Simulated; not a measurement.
Values are calculated unless marked as measured or tabulated.
Correlation energies from several functionals, in hartree. Species: N [He] 2s2 2p3; Cs54+ 1s1; Cm3+ [Rn] 5f7; Bk4+ [Rn] 5f7; Sn4+ [Kr] 4d10. Level of theory: non-relativistic Kohn-Sham, r2SCAN, spin-polarised, spherical densities, point nucleus; meta-GGA in the generalised Kohn-Sham scheme (a radial shooting solver on a logarithmic mesh with Libxc functionals). Every spin shell is full or empty, so the densities are truly spherical. Functionals are evaluated on that one density, not self-consistently.

| functional | N | Cs54+ | Cm3+ | Bk4+ | Sn4+ |
|---|---|---|---|---|---|
| PW92 | -0.42656 | -0.074552 | -10.022 | -10.084 | -4.5815 |
| VWN5 | -0.42898 | -0.074466 | -10.062 | -10.124 | -4.6018 |
| PZ | -0.42092 | -0.075521 | -10.026 | -10.088 | -4.5796 |
| Chachiyo | -0.41284 | -0.074389 | -9.9123 | -9.9747 | -4.5235 |
| PBEsol | -0.21512 | -0.0086065 | -6.6649 | -6.6998 | -2.8782 |
| LYP | -0.19215 | 0 | -5.1383 | -5.1588 | -2.4020 |
| P86 | -0.19621 | -0.062387 | -6.6972 | -6.7335 | -2.8820 |
| PW91 | -0.19738 | -0.012032 | -6.4039 | -6.4398 | -2.7579 |
| AM05 | -0.38034 | -0.064949 | -9.4836 | -9.5445 | -4.2736 |
| TPSS | -0.18410 | 0 | -5.9743 | -6.0061 | -2.5519 |
| revTPSS | -0.19236 | 0 | -6.0172 | -6.0482 | -2.5783 |
| B95 | -0.19093 | 0 | -7.4820 | -7.5372 | -3.1246 |

Run times: 5 timed runs behind this took 0.07 to 0.45 s of wall time each (median 0.26 s), on one thread (processor not recorded).
